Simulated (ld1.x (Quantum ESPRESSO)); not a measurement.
# Building the ultrasoft potential for titanium (Ti) (PBEsol, non-relativistic).

ld1.x (Quantum ESPRESSO) 7.5 was run on this input:

```
&input
   title='Ti', zed=22., rel=0, dft='PBESOL', iswitch=3,
   config='[Ar] 3d2 4s1.5 4p0.5',
   nld=3, rlderiv=2.25, eminld=-7.0, emaxld=5.0, deld=0.02
 /
 &inputp
   pseudotype=3, tm=.true., lloc=-1, rcloc=1.50,
   nlcc=.true.,
   file_pseudopw='Ti.UPF', file_wfcaegen='ae.wfc', file_wfcncgen='nc.wfc', file_beta='beta', file_chi='chi', file_wfcusgen='us.wfc'
 /
6
3S  1  0   2.00   0.00  1.40  1.55  0.0
4S  2  0   1.50   0.00  1.40  1.55  0.0
3P  2  1   6.00   0.00  1.85  2.05  0.0
4P  3  1   0.50   0.00  1.85  2.05  0.0
3D  3  2   2.00   0.00  1.20  1.45  0.0
3D  3  2   0.00   0.65  1.20  1.45  0.0
 &test
   configts(1)='3s2 3p6 3d2 4s1.5 4p0.5'
 /
```

Command:

```bash
ld1.x < Ti.in > Ti.out
```

Resulting log (shortened: banner, matrices, multipoles, cross overlaps and the repeated all-electron block are left out):

```
Program LD1 v.7.5
     --------------------------- All-electron run ----------------------------

     Ti

     atomic number is 22.00
     dft =PBESOL   lsd =0 sic =0 latt =0  beta=0.20 tr2=1.0E-14
     Exchange-correlation= PBESOL
                           (   1   4  10   8   0   0   0)
     mesh =1177 r(mesh) = 100.37945 a.u. xmin = -7.00 dx = 0.01250
     1 Ry =  13.60569312 eV

     n l     nl                  e(Ry)          e(Ha)          e(eV)
     1 0     1S 1( 2.00)      -355.0991      -177.5495     -4831.3688
     2 0     2S 1( 2.00)       -39.0181       -19.5091      -530.8689
     2 1     2P 1( 6.00)       -32.6151       -16.3075      -443.7504
     3 0     3S 1( 2.00)        -4.5788        -2.2894       -62.2971
     3 1     3P 1( 6.00)        -2.8938        -1.4469       -39.3726
     3 2     3D 1( 2.00)        -0.3712        -0.1856        -5.0510
     4 0     4S 1( 1.50)        -0.3541        -0.1771        -4.8181
     4 1     4P 1( 0.50)        -0.1313        -0.0657        -1.7870

     final scf error:  7.0E-15 reached in  26 iterations

     Etot =   -1696.147886 Ry,    -848.073943 Ha,  -23077.267626 eV

     Ekin =    1694.395496 Ry,     847.197748 Ha,   23053.425144 eV
     Encl =   -4018.609784 Ry,   -2009.304892 Ha,  -54675.971501 eV
     Eh   =     709.404299 Ry,     354.702150 Ha,    9651.937193 eV
     Exc  =     -81.337897 Ry,     -40.668948 Ha,   -1106.658461 eV

     normalization and overlap integrals

     s(1S/1S) =  1.000000  <r> =   0.0702  <r2> =    0.0066  r(max) =   0.0460
     s(2S/2S) =  1.000000  <r> =   0.3279  <r2> =    0.1271  r(max) =   0.2716
     s(2P/2P) =  1.000000  <r> =   0.2911  <r2> =    0.1045  r(max) =   0.2196
     s(3S/3S) =  1.000000  <r> =   1.0150  <r2> =    1.1889  r(max) =   0.8794
     s(3P/3P) =  1.000000  <r> =   1.0888  <r2> =    1.3978  r(max) =   0.9016
     s(3D/3D) =  1.000000  <r> =   1.5791  <r2> =    3.3732  r(max) =   0.9719
     s(4S/4S) =  1.000000  <r> =   3.4944  <r2> =   14.0571  r(max) =   2.9196
     s(4P/4P) =  1.000000  <r> =   4.7145  <r2> =   26.1172  r(max) =   3.7960

     ------------------------ End of All-electron run ------------------------

     --------------------- Generating US pseudopotential ---------------------

      Generating local potential from pseudized AE potential:
      Matching radius rcloc =   1.5000

      Local pseudo, rcloc= 1.505 Estimated cut-off energy=    10.88 Ry

      Computing core charge for nlcc:

       r > 0.52 : true rho core
       r < 0.52 : rho core = a sin(br)/r    a=  22.89  b=   5.12

      Integrated core pseudo-charge :   3.06

      Wfc   3S  rcut= 1.396  Using Troullier-Martins method
      Wfc-us  3S rcutus= 1.543  Estimated cut-off energy=    22.25 Ry

      Wfc   4S  rcut= 1.396  Using Troullier-Martins method
      Wfc-us  4S rcutus= 1.543  Estimated cut-off energy=    44.35 Ry

      Wfc   3P  rcut= 1.839  Using Troullier-Martins method
      Wfc-us  3P rcutus= 2.032  Estimated cut-off energy=    20.81 Ry

      Wfc   4P  rcut= 1.839  Using Troullier-Martins method
      Wfc-us  4P rcutus= 2.032  Estimated cut-off energy=    39.52 Ry

      Wfc   3D  rcut= 1.202  Using Troullier-Martins method
      Wfc-us  3D rcutus= 1.468  Estimated cut-off energy=    52.69 Ry

      Wfc   3D  rcut= 1.202  Using Troullier-Martins method
      Wfc-us  3D rcutus= 1.468  Estimated cut-off energy=    58.05 Ry

     ------------------- End of pseudopotential generation -------------------

     Computing logarithmic derivative in   2.25969
     Computing logarithmic derivative in   2.25969
     Computing the partial wave expansion
     R is outside the sphere for l=    0 j= 0.00
     R is outside the sphere for l=    0 j= 0.00
     R is outside the sphere for l=    1 j= 0.00
     R is outside the sphere for l=    1 j= 0.00
     R is outside the sphere for l=    2 j= 0.00
     R is outside the sphere for l=    2 j= 0.00

     ---------------------- Testing the pseudopotential ----------------------

     Ti

     atomic number is 22.00   valence charge is 12.00
     dft =PBESOL   lsd =0 sic =0 latt =0  beta=0.20 tr2=1.0E-14
     mesh =1177 r(mesh) = 100.37945 xmin = -7.00 dx = 0.01250

     n l     nl             e AE (Ry)        e PS (Ry)    De AE-PS (Ry)
     1 0     3S   1( 2.00)       -4.57875       -4.57178       -0.00698  !
     2 1     3P   1( 6.00)       -2.89383       -2.88819       -0.00564  !
     3 2     3D   1( 2.00)       -0.37124       -0.37496        0.00372
     2 0     4S   1( 1.50)       -0.35412       -0.28104       -0.07308  !
     3 1     4P   1( 0.50)       -0.13134       -0.16611        0.03477  !

     eps = 7.5E-15  iter = 23

     Etot =   -1696.147886 Ry,    -848.073943 Ha,  -23077.267626 eV
     Etotps =  -123.588918 Ry,     -61.794459 Ha,   -1681.512890 eV

     Ekin =      29.219062 Ry,      14.609531 Ha,     397.545597 eV
     Encl =    -235.827007 Ry,    -117.913504 Ha,   -3208.589889 eV
     Ehrt =      92.115851 Ry,      46.057926 Ha,    1253.300005 eV
     Ecxc =     -22.952033 Ry,     -11.476017 Ha,    -312.278318 eV
     (Ecc =      -7.614918 Ry,      -3.807459 Ha,    -103.606234 eV)
     Epseu=      13.855209 Ry,       6.927604 Ha,     188.509716 eV

     ---------------------- End of pseudopotential test ----------------------
```

A Bessel basis up to 400 Ry misses an occupied level by 1.56 Ry, so cutoffs and ghosts were not judged. Its overlap operator is not positive definite in a basis up to 400 Ry (lowest eigenvalue p -4390.96), so the file is unfit for use: the generalised eigenproblem breaks down once the basis is large enough, and its test numbers describe a broken file. The potential misses its own reference levels by up to 1.0 eV.

Generation and configuration tests took about 3.8 s on one core of a shared server CPU.

Transferability test of the new file with ld1.x, input:

```
&input
   title='Ti', zed=22., rel=0, dft='PBESOL', iswitch=2,
   config='[Ar] 3d2 4s1.5 4p0.5'
 /
 &test
   file_pseudo='Ti.UPF', nconf=8,
   configts(1)='3s2 3p6 3d2 4s1.5 4p0.5',
   configts(2)='3s2 3p6 3d2 4s2 4p0',
   configts(3)='3s2 3p6 3d2 4s1 4p0',
   configts(4)='3s2 3p6 3d2 4s0 4p0',
   configts(5)='3s2 3p5 3d2 4s2 4p0',
   configts(6)='3s2 3p6 3d2.5 4s1.5 4p0',
   configts(7)='3s2 3p6 3d3 4s0 4p0',
   configts(8)='3s2 3p6 3d0 4s0 4p0'
 /
```

```bash
ld1.x < Ti.test.in > Ti.test.out
```

Pseudopotential blocks of its output, shortened (energy terms left out; the distinct warnings before each block abridged to one line each):

```
     ---------------------- Testing the pseudopotential ----------------------

     n l     nl             e AE (Ry)        e PS (Ry)    De AE-PS (Ry)
     1 0     3S   1( 2.00)       -4.57875       -4.57178       -0.00698  !
     2 1     3P   1( 6.00)       -2.89383       -2.88819       -0.00564  !
     3 2     3D   1( 2.00)       -0.37124       -0.37496        0.00372
     2 0     4S   1( 1.50)       -0.35412       -0.28104       -0.07308  !
     3 1     4P   1( 0.50)       -0.13134       -0.16611        0.03477  !

     eps = 8.9E-15  iter = 22

     Etot =   -1696.147886 Ry,    -848.073943 Ha,  -23077.267625 eV
     Etotps =  -123.588920 Ry,     -61.794460 Ha,   -1681.512918 eV

     ---------------------- End of pseudopotential test ----------------------

          ---------------------- Testing the pseudopotential ----------------------

     n l     nl             e AE (Ry)        e PS (Ry)    De AE-PS (Ry)
     1 0     3S   1( 2.00)       -4.52922       -4.64974        0.12052  !
     2 1     3P   1( 6.00)       -2.84437       -2.96134        0.11697  !
     3 2     3D   1( 2.00)       -0.32578       -0.42930        0.10352  !
     2 0     4S   1( 2.00)       -0.32580       -0.28641       -0.03940  !
     3 1     4P   1( 0.00)       -0.10762       -0.13991        0.03229  !

     eps = 7.9E-15  iter = 23

     Etot =   -1696.258112 Ry,    -848.129056 Ha,  -23078.767332 eV
     Etotps =  -123.640693 Ry,     -61.820347 Ha,   -1682.217327 eV
     dEtot_ae =      -0.110226 Ry
     dEtot_ps =      -0.051773 Ry,   Delta E=      -0.058453 Ry

     ---------------------- End of pseudopotential test ----------------------

          ---------------------- Testing the pseudopotential ----------------------

     n l     nl             e AE (Ry)        e PS (Ry)    De AE-PS (Ry)
     1 0     3S   1( 2.00)       -5.06390       -5.13288        0.06898  !
     2 1     3P   1( 6.00)       -3.37932       -3.44448        0.06515  !
     3 2     3D   1( 2.00)       -0.84727       -0.90494        0.05767  !
     2 0     4S   1( 1.00)       -0.75483       -0.66613       -0.08870  !
     3 1     4P   1( 0.00)       -0.48366       -0.62876        0.14510  !

     eps = 1.9E-15  iter = 20

     Etot =   -1695.721744 Ry,    -847.860872 Ha,  -23071.469677 eV
     Etotps =  -123.167313 Ry,     -61.583657 Ha,   -1675.776668 eV
     dEtot_ae =       0.426141 Ry
     dEtot_ps =       0.421607 Ry,   Delta E=       0.004535 Ry

     ---------------------- End of pseudopotential test ----------------------

          Warning: n=3, l=1 expected 1 nodes, found 2
     ---------------------- Testing the pseudopotential ----------------------

     n l     nl             e AE (Ry)        e PS (Ry)    De AE-PS (Ry)
     1 0     3S   1( 2.00)       -5.69267       -5.69225       -0.00042
     2 1     3P   1( 6.00)       -4.00685       -4.00293       -0.00392
     3 2     3D   1( 2.00)       -1.45152       -1.44876       -0.00276
     2 0     4S   1( 0.00)       -1.21507       -1.05372       -0.16135  !
     3 1     4P   1( 0.00)       -0.89348       -1.16152        0.26804  !

     eps = 6.6E-15  iter = 14

     Etot =   -1694.739042 Ry,    -847.369521 Ha,  -23058.099331 eV
     Etotps =  -122.306655 Ry,     -61.153328 Ha,   -1664.066821 eV
     dEtot_ae =       1.408844 Ry
     dEtot_ps =       1.282264 Ry,   Delta E=       0.126579 Ry

     ---------------------- End of pseudopotential test ----------------------

          Warning: n=1, l=0 expected 0 nodes, found 2
     Warning: n=2, l=1 expected 0 nodes, found 1
     ---------------------- Testing the pseudopotential ----------------------

     n l     nl             e AE (Ry)        e PS (Ry)    De AE-PS (Ry)
     1 0     3S   1( 2.00)       -5.57809       -5.75489        0.17681  !
     2 1     3P   1( 5.00)       -3.87178       -4.03334        0.16155  !
     3 2     3D   1( 2.00)       -1.25677       -1.40950        0.15273  !
     2 0     4S   1( 2.00)       -0.88689       -0.79204       -0.09486  !
     3 1     4P   1( 0.00)       -0.57626       -0.57626        0.00000

     eps = 5.6E-15  iter = 19

     Etot =   -1692.919714 Ry,    -846.459857 Ha,  -23033.346114 eV
     Etotps =  -120.161250 Ry,     -60.080625 Ha,   -1634.877092 eV
     dEtot_ae =       3.228172 Ry
     dEtot_ps =       3.427670 Ry,   Delta E=      -0.199498 Ry

     ---------------------- End of pseudopotential test ----------------------

          ---------------------- Testing the pseudopotential ----------------------

     n l     nl             e AE (Ry)        e PS (Ry)    De AE-PS (Ry)
     1 0     3S   1( 2.00)       -4.38623       -4.46147        0.07524  !
     2 1     3P   1( 6.00)       -2.70762       -2.77987        0.07225  !
     3 2     3D   1( 2.50)       -0.22074       -0.28571        0.06496  !
     2 0     4S   1( 1.50)       -0.29374       -0.25133       -0.04241  !
     3 1     4P   1( 0.00)       -0.09133       -0.11872        0.02740  !

     eps = 4.9E-15  iter = 23

     Etot =   -1696.238914 Ry,    -848.119457 Ha,  -23078.506122 eV
     Etotps =  -123.683586 Ry,     -61.841793 Ha,   -1682.800911 eV
     dEtot_ae =      -0.091028 Ry
     dEtot_ps =      -0.094666 Ry,   Delta E=       0.003638 Ry

     ---------------------- End of pseudopotential test ----------------------

          ---------------------- Testing the pseudopotential ----------------------

     n l     nl             e AE (Ry)        e PS (Ry)    De AE-PS (Ry)
     1 0     3S   1( 2.00)       -4.72945       -4.72494       -0.00451
     2 1     3P   1( 6.00)       -3.05862       -3.04954       -0.00908  !
     3 2     3D   1( 3.00)       -0.58959       -0.58528       -0.00431
     2 0     4S   1( 0.00)       -0.64365       -0.54440       -0.09924  !
     3 1     4P   1( 0.00)       -0.40038       -0.39347       -0.00691  !

     eps = 8.8E-15  iter = 16

     Etot =   -1695.735241 Ry,    -847.867621 Ha,  -23071.653313 eV
     Etotps =  -123.298130 Ry,     -61.649065 Ha,   -1677.556518 eV
     dEtot_ae =       0.412644 Ry
     dEtot_ps =       0.290790 Ry,   Delta E=       0.121854 Ry

     ---------------------- End of pseudopotential test ----------------------
```

The test run then stopped with an error in chargeps: “negative rho”.
